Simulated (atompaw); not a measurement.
# PBE PAW (atompaw) dataset for Nd, scalar-relativistic all-electron reference.

The input file (atompaw 4.2.0.5):

```
Nd 60
GGA-PBE scalarrelativistic loggrid 2001 logderivrange -5 5 251
6 6 5 4 0 0
6 1 0
5 2 1
4 3 3
0 0 0
c
c
c
c
v
v
c
c
c
v
v
c
c
v
c
2
2.90 2.85 2.50 2.05
n
n
y
1.95
n
custom rrkj vanderbiltortho sinc
bessel
1.70
2.40
2.75
2.90
2.75
2.75
PWSCFOUT
UPFDX 0.0125d0 UPFXMIN -7.d0 UPFZMESH 60.d0
END
```

Command:

```bash
atompaw < Nd.input > Nd.log
```

The program printed (summary file):

```
Completed calculations for Nd (AE)

 Exchange-correlation type: GGA, Perdew-Burke-Ernzerhof

 Radial integration grid is logarithmic
 r0 =   1.1230283E-04 h =   6.7381698E-03   n =      2001 rmax =   8.0000000E+01

 Scalar relativistic calculation

 AEatom converged in  44 iterations
   nz     =  60.00
   delta  =       3.808072421931E-15

 All Electron Orbital energies:
  n  l      occupancy      energy
  1  0      2.0000000E+00 -3.1905580E+03
  2  0      2.0000000E+00 -5.1645706E+02
  3  0      2.0000000E+00 -1.1248834E+02
  4  0      2.0000000E+00 -2.2770972E+01
  5  0      2.0000000E+00 -3.2119977E+00
  6  0      2.0000000E+00 -2.8438474E-01
  2  1      6.0000000E+00 -4.6170198E+02
  3  1      6.0000000E+00 -9.5223435E+01
  4  1      6.0000000E+00 -1.7105563E+01
  5  1      6.0000000E+00 -1.8135060E+00
  6  1      0.0000000E+00 -9.8605141E-02
  3  2      1.0000000E+01 -7.1278294E+01
  4  2      1.0000000E+01 -9.0498487E+00
  5  2      1.0000000E+00 -2.1492886E-01
  4  3      3.0000000E+00 -5.0744647E-01

 Total energy
   Total                    :   -19247.83367253267716

 ---
 Completed calculations for Nd (SC)

 Exchange-correlation type: GGA, Perdew-Burke-Ernzerhof

 Radial integration grid is logarithmic
 r0 =   1.1230283E-04 h =   6.7381698E-03   n =      2001 rmax =   8.0000000E+01

 Scalar relativistic calculation

 SCatom converged in   4 iterations
   nz     =  60.00
   delta  =       2.591264860293E-16

 Valence Electron Orbital energies:
  n  l      occupancy      energy
   5  0      2.0000000E+00 -3.2119977E+00
   6  0      2.0000000E+00 -2.8438474E-01
   5  1      6.0000000E+00 -1.8135060E+00
   6  1      0.0000000E+00 -9.8605141E-02
   5  2      1.0000000E+00 -2.1492886E-01

 Total energy
   Total                    :   -19247.83367254781115
   Valence                  :     -498.96015231082049

 PAW parameters:
       lmax =            2
         rc =    2.9060938755310315
        irc =         1509
   rc_shape =    2.8671915733747548
    rc_vloc =    2.5056895315827905
    rc_core =    2.0609094442760920
   Vloc: truncated form - Vps(r)=A.sin(qr)/r for r<rc
   Projector type: RRKJ pseudization + Vanderbilt ortho.
   Sinc^2 compensation charge shape zeroed at   2.8672E+00

 Number of basis functions     6
 No.   n  nodes  l      Energy         Cp coeff         Occ
  1    5    4    0   -0.3211998E+01 -0.2011485E+00  0.2000000E+01
  2    6    5    0   -0.2843847E+00 -0.7891456E+01  0.2000000E+01
  3    5    3    1   -0.1813506E+01 -0.1351805E+01  0.6000000E+01
  4    6    4    1   -0.9860514E-01 -0.3817349E+01  0.0000000E+00
  5    5    2    2   -0.2149289E+00 -0.4704470E+01  0.1000000E+01
  6  999    3    2    0.1950000E+01 -0.4408689E+00  0.0000000E+00

 Eigenvalues of overlap operator (in the basis of projectors):
    1        4.29802920E-02
    2        1.45142012E-01
    3        1.51971721E-01
    4        1.08296741E+01
    5        1.67470859E+01
    6        2.44712745E+01

 Orbital leakage outside PAW augmentation regions
   orb  is_core?  %out_of_sphere
   1 0    T           0.00
   2 0    T           0.00
   3 0    T           0.00
   4 0    T           0.00
   5 0    F           0.82
   6 0    F          83.17
   2 1    T           0.00
   3 1    T           0.00
   4 1    T           0.00
   5 1    F           3.66
   6 1    F          95.14
   3 2    T           0.00
   4 2    T           0.00
   5 2    F          40.90
   4 3    T           1.12

 Summary of PAW energies
   Total valence energy     :   -498.96015014384272
   Smooth energy            :     14.54957902497941
   One center               :   -513.50972916882210
   Smooth kinetic           :     17.89178795812719
   Vloc energy              :      5.52751692330304
   Smooth exch-corr         :    -11.46795899460330
   One-center xc            :   -432.12744722890642
```

The run took about 15 s on one core of a shared server CPU.
